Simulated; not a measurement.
## Reading a saddle point

A first-order saddle point of CH9BOSi, closed shell, PBE0-D4/def2-TZVP, with one imaginary mode of 1342i cm⁻¹:

```
13
angstrom
B -0.3037 -0.6777 0.6920
C -0.9279 0.8594 1.2528
H -1.0907 -1.1396 -0.0926
H 0.0077 -1.3335 1.6432
H 0.2045 0.6340 0.4746
O 0.9913 -0.1333 -0.0584
Si 1.1272 -0.3374 -1.7008
H -1.7711 0.3443 1.7189
H -1.3596 1.5746 0.5474
H -0.4002 1.3856 2.0513
H 2.4054 0.2843 -2.1232
H -0.0068 0.3268 -2.3961
H 1.1239 -1.7876 -2.0091
```

Basis: def2-TZVPP and def2-QZVPP; cores frozen in the correlated methods. Extrapolation: Hartree–Fock as exp(−7.88 √X), correlation as X^−2.97.

Q: Which contacts change along the imaginary mode, and what lies on either side? (A judgement: the text doesn't fix the answer.)

A: The calculation gives: The step is SiH₄O ([OH][SiH3]) + CH₅B ([BH2][CH3]) → BSiH₅O ([BH2][O][SiH3]) + CH₄, with the molecules in contact on both sides. Shortening one way: B1–O6, C2–H5; lengthening the same way: B1–C2, H5–O6.
```
 pair  one side (Å)  saddle (Å)  other side (Å)
B1–O6          1.68        1.59            1.35
C2–H5          2.67        1.39            1.09
B1–C2          1.59        1.75            3.66
H5–O6          0.96        1.22            3.19
```

Q: Which side is lower, and how far does the saddle lie above each? (To be estimated.)

A: By the calculation: The side with B1–O6, C2–H5 short is lower by 103.6 kJ/mol; the saddle lies 215.0 kJ/mol above it and 111.4 kJ/mol above the other (CCSD(T) at an estimated basis limit (MP2 extrapolated from triple and quadruple zeta, plus CCSD(T) − MP2 in triple zeta); electronic energies).

No T1 diagnostic of these runs exceeds 0.012.

The step is the kind of ligand exchange by which a precursor binds to a hydroxyl group, or is hydrolysed, in atomic layer deposition of oxides.

Labels in which every atom is bracketed show which atoms are joined, not bond orders.

For scale, one of the runs: CCSD(T)/def2-TZVPP, 261 basis functions, launched by `dft run in.yaml --threads 4 --pin off --events-out ev --progress --plain --max-ram 9574MiB`. The run took 3.3 min on 4 CPU threads of an Arm Neoverse N1 (shared host), with 6.2 GiB of host memory at its peak.
